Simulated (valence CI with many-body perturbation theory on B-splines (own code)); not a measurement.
**Level structure of Ts78+**

Computed by relativistic CI+MBPT: three valence electrons over a frozen Dirac-Fock core [Kr], radial functions for each j: 7 s, 7 p, 8 d, 6 f, 4 g, 1 h, with the one-electron correlation potential Σ1 (screened to all orders), the two-electron term Σ2, the three-electron term Σ3, Breit, model QED; selected single and double excitations, second order for the rest, scaled by the run's own slope (own B-spline code, finite nucleus).

No measured spectrum was set against this ion. As an estimate, large intervals hold to a few tenths of a per cent, small ones and those within an open d or f shell to about a per cent. Only levels of the ground parity were solved; by the run's estimate the other parity begins above the list, which can be wrong where configurations are misplaced. The start configuration was taken from a lighter ion of the sequence.

Levels 1 to 7 of 7, with energies above the lowest level, (4d3/2^3) J=3/2. "Leading %" is the weight of the configuration and term that name the level; weights of strongly mixed levels are sums over their largest components and can fall short, so below about 35 % the name and the second component can differ from the true leading terms, or belong to a minority configuration. In the jj column 3d3/2^4 stands for four electrons in 3d with j = 3/2. Lifetimes count E1, E2, E3, M1 and M2 decay at the calculated energies, and are blank where another channel may lead or the interval is too uncertain; long ones can be off by a factor of two.

```csv
No.,Configuration,Term,J,E (cm⁻¹),Leading %,Second component,Lifetime,Leading jj
1,4d3,2D,3/2,0,44,36 % 4d3 4F,,4d3/2^3 (100 %)
2,4d3,4F,5/2,1552500,76,21 % 4d3 2D,13.1 ns,4d3/2^2 4d5/2 (100 %)
3,4d3,4P,3/2,1583700,38,35 % 4d3 4F,17.0 ns,4d3/2^2 4d5/2 (100 %)
4,4d3,2H,9/2,1611900,51,40 % 4d3 2G,,4d3/2^2 4d5/2 (100 %)
5,4d3,2G,7/2,1618000,51,27 % 4d3 2F,5.16 μs,4d3/2^2 4d5/2 (100 %)
6,4d3,4P,1/2,1618100,55,45 % 4d3 2P,46.0 ns,4d3/2^2 4d5/2 (100 %)
7,4d3,2D,5/2,1767400,55,25 % 4d3 2F,244 ns,4d3/2^2 4d5/2 (100 %)
```

The ionisation energy to 4d2 3F_2 of the next ion comes out as 6446.1 eV. All 7 levels together are meant to be complete up to 1838100 cm⁻¹.

The calculation behind this took 36 s on one thread of Arm Neoverse V1. The host was shared with other jobs.
